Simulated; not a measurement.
The numbers below are computed, except where a source is named.
All-electron atom: the barium ion Ba2+ in [Kr] 4d10 5s2 5p5 6p1 (not the ground configuration).

Code: a radial shooting solver on a logarithmic mesh with Libxc functionals. Model: Dirac Kohn-Sham, BLYP, spin-unpolarised, spherical densities, point nucleus; open shells are shared between the two j in proportion to 2j + 1.

Energy parts (eV):
| part | energy |
|---|---|
| total | -221463.75 |
| kinetic | 236443.46 |
| electron-nucleus | -537603.40 |
| Hartree | 85093.34 |
| exchange-correlation | -5397.16 |

Orbitals (lengths in bohr, moments of r in powers of bohr; <r^-3> diverges for s and p1/2; r(90%) holds 90 % of the orbital's charge):
orbital      occ.  eigenvalue (eV)  <r^-3>      <r^4>  r(90%)
1s1/2           2        -37254.10       -  2.074e-06  0.0461
2s1/2           2        -5902.052       -  0.0003457   0.170
2p1/2           2        -5560.911       -  0.0002187   0.151
2p3/2           4        -5178.994    6297  0.0002685   0.159
3s1/2           2        -1260.465       -    0.01439   0.429
3p1/2           2        -1117.299       -    0.01352   0.423
3p3/2           4        -1043.494    1247    0.01580   0.440
3d3/2           4        -792.2541   202.6    0.01238   0.415
3d5/2           6        -776.5183   185.5    0.01300   0.420
4s1/2           2        -262.1332       -     0.3831   0.969
4p1/2           2        -210.0948       -     0.4581    1.01
4p3/2           4        -194.6660   261.4     0.5337    1.05
4d3/2           4        -109.6637   34.49     0.8790    1.20
4d5/2           6        -107.0384   31.30     0.9236    1.21
5s1/2           2         -50.9864       -      12.23    2.30
5p1/2     1.66667         -36.9977       -      19.95    2.61
5p3/2     3.33333         -34.7148   38.57      23.40    2.71
5d3/2           0         -16.3462   3.048      98.82    3.91
5d5/2           0         -16.1170   2.763      103.5    3.96
6s1/2           0         -14.7508       -      348.5    5.33
6p1/2    0.333333         -11.3719       -      633.6    6.19
6p3/2    0.666667         -10.9712   6.864      712.9    6.37

The highest occupied level is 6p3/2 at -10.971 eV. The configuration is held as typed, so some empty levels lie below it. Summed over all electrons, <r^2> = 60.74 bohr^2, which gives a Langevin (diamagnetic) susceptibility term of -48.1 x 10^-6 cm^3/mol. The density falls to 0.001 e/bohr^3 at r = 4.78 bohr.

The calculation behind this took 0.22 s of wall time on one thread (processor not recorded).
